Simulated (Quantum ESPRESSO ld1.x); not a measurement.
The numbers below are computed, except where a source is named.
No52+, 50 electrons, occupied as [Kr] 4d10 4f4 (the NIST ground configuration).

Code: ld1.x of Quantum ESPRESSO 7.5. Model: scalar-relativistic Kohn-Sham, LDA (Slater exchange, Perdew-Zunger correlation), spin-unpolarised, spherical densities, point nucleus.

Energy parts (eV):
| part | energy |
|---|---|
| total | -944846.9 |
| kinetic | 1187111.8 |
| electron-nucleus | -2325300.9 |
| Hartree | 205527.1 |
| exchange-correlation | -12185.0 |

Orbitals (lengths in bohr, moments of r in powers of bohr; <r^-3> diverges for s and p1/2; r(max) is where P^2 peaks; r(90%) holds 90 % of the orbital's charge):
orbital	occ.	eigenvalue (eV)	<r^-3>	r(90%)	r(max)
1s	2	-152889.058	-	0.0217	0.0066
2s	2	-31809.659	-	0.0764	0.041
2p	6	-25763.687	74820	0.0770	0.036
3s	2	-10102.531	-	0.184	0.116
3p	6	-8457.128	19200	0.197	0.122
3d	10	-7285.113	1914	0.186	0.100
4s	2	-4321.752	-	0.368	0.252
4p	6	-3749.746	6096	0.399	0.271
4d	10	-3290.124	592.4	0.409	0.269
4f	4	-2878.458	146.6	0.385	0.222

The highest occupied level is 4f at -2878.5 eV. Summed over all electrons, <r^2> = 2.231 bohr^2, which gives a Langevin (diamagnetic) susceptibility term of -1.77 x 10^-6 cm^3/mol. For comparison, the ionisation energy in NIST's Atomic Spectra Database is 2860 eV (theoretical). In exact Kohn-Sham theory the highest level is minus the ionisation energy, but local and semilocal functionals leave it too shallow, through self-interaction and a potential that decays too fast; potentials with the right tail come closer.

Beside tabulated values, note that spin-unpolarised runs miss the spin-polarisation part of the exchange energy of open shells, and scalar-relativistic runs lack spin-orbit coupling.

Timing: the calculation behind this needed 1.4 s (wall time) on one thread (processor not recorded).
